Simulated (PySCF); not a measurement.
NMR data simulated for an unnamed compound:

¹H NMR (400 MHz, computed): δ 10.44 (m, 1H), 5.97 (m, 1H), 5.62 (m, 1H), 5.43 (m, 1H), 5.36 (m, 1H), 4.43 (m, 2H), 2.02 (m, 2H).

¹³C{¹H} NMR (computed): δ 192.7 (C), 189.7 (CH), 139.5 (CH), 134.3 (CH), 124.6 (CH2), 21.9 (CH2).

Equivalent nuclei averaged, no relativistic terms, no solvent model, single conformer. Coordinates at the GFN2-xTB level; shielding tensors at PBE0/pcSseg-1 (GIAO); PySCF 2.14.0 with density-fitted response routines.

δ = σ(ref) − σ, references computed at the same level: TMS for ¹H and ¹³C.

Task: Which of these does the molecule contain: a non-aromatic C=C double bond, a C≡C triple bond, an aldehyde, a Si–H bond, a nitrile, an amide?

Result: 
- A non-aromatic C=C double bond: yes.
- A C≡C triple bond: no.
- An aldehyde: yes (δC 189.7; δH 10.44 (m)).
- A Si–H bond: yes (δH 4.43 (m)).
- A nitrile: no.
- An amide: no.

The data belong to `C=CC[SiH2]/C(F)=C/C=O`, C₆H₉FOSi; they needn't prove each group on their own.

Carbon signals by region: 2 in the far downfield region (above 160 ppm), 3 in the sp2 and nitrile region (100–160 ppm), 1 below 50 ppm. Above 160 ppm: 192.7, β carbon of a C=C–C=O unit, 189.7, aldehyde carbonyl carbon.

Splittings by ¹⁹F in the carbon and heteronuclear signals aren't shown, as no couplings were computed. Shifts are as computed. Against solution values, carbons near 30 ppm lie about +3 ppm off and those near 130 ppm about +5 ppm. Of 1309 compounds with measured shifts, 239 miss one by over three times the rms of a fit or turn the order of signals round; such compounds aren't used in these exercises. No couplings were computed; multiplicities are counted from neighbouring protons, with m where these are inequivalent, close in shift, in a saturated or five-membered ring or joined by F or P, and br s for small geminal =CH2 splittings.

Run time: the PBE0/pcSseg-1 NMR shielding run behind this (18 atoms in its input) took 86 s of wall time on one thread of Arm Neoverse N1, with a peak memory of 0.93 GiB. The host was shared with other jobs, which can slow a run.
